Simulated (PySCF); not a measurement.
All of these have the formula C6H8O. Theory: PySCF 2.14.0, density-fitted response routines, TDDFT PBE0/def2-SVPD, vertical, gas phase, core orbitals frozen in the response. Geometries: GFN2-xTB; one conformer of each isolated species. Triplets are in the Tamm–Dancoff approximation.

A. `C=CC1=C(CO)C1`
B. `C=C(C=O)/C=C/C`
C. `C=CC(C=C)C=O`

Lowest singlet levels (six at most, fewer where fewer were computed) with oscillator strengths:

1. 301 nm (f 0.003); 226 nm (f 0.006); 208 nm (f 0.067); 206 nm (f 0.005); 187 nm (f 0.181); 176 nm (f 0.041); T1 3.51 eV
2. 346 nm (f 0.001); 282 nm (f 0.107); 219 nm (f 0.038); 205 nm (f 0.471); 191 nm (f 0.129); 186 nm (f 0.003); T1 2.70 eV
3. 249 nm (f 0.452); 219 nm (f 0.003); 207 nm (f 0.007); 202 nm (f 0.017); 192 nm (f 0.001); 183 nm (f 0.020); T1 2.82 eV

Task: Match each spectrum to its molecule.

Result: 1 = C, 2 = B, 3 = A.
- A: S1 at 4.98 eV, HOMO→LUMO (95%); Löwdin shares by element: HOMO carbon 69% or more (atoms not listed hold the other 31%); LUMO carbon 80% or more (atoms not listed hold the other 20%); HOMO -6.50 and LUMO -1.15 eV.
- B: S1 at 3.58 eV, HOMO-1→LUMO (87%); Löwdin shares by element: HOMO carbon 78% or more (atoms not listed hold the other 22%); LUMO carbon 63% or more, oxygen 18% (atoms not listed hold the other 20%); HOMO -6.98 and LUMO -1.98 eV.
- C: S1 at 4.12 eV, HOMO→LUMO (90%), HOMO-2→LUMO (8%); Löwdin shares by element: HOMO oxygen 36%, carbon 32% or more (atoms not listed hold the other 32%); LUMO carbon 45% or more, oxygen 32%, hydrogen 6% or more (atoms not listed hold the other 17%); HOMO -7.31 and LUMO -1.13 eV; point group Cs.

Cost: 3 timed runs behind this (TDDFT PBE0/def2-SVPD; inputs of 15 atoms) took 37 to 42 s of wall time each, on one thread of Arm Neoverse N1 or Arm Neoverse V1. The hosts were shared, so the times are rough.
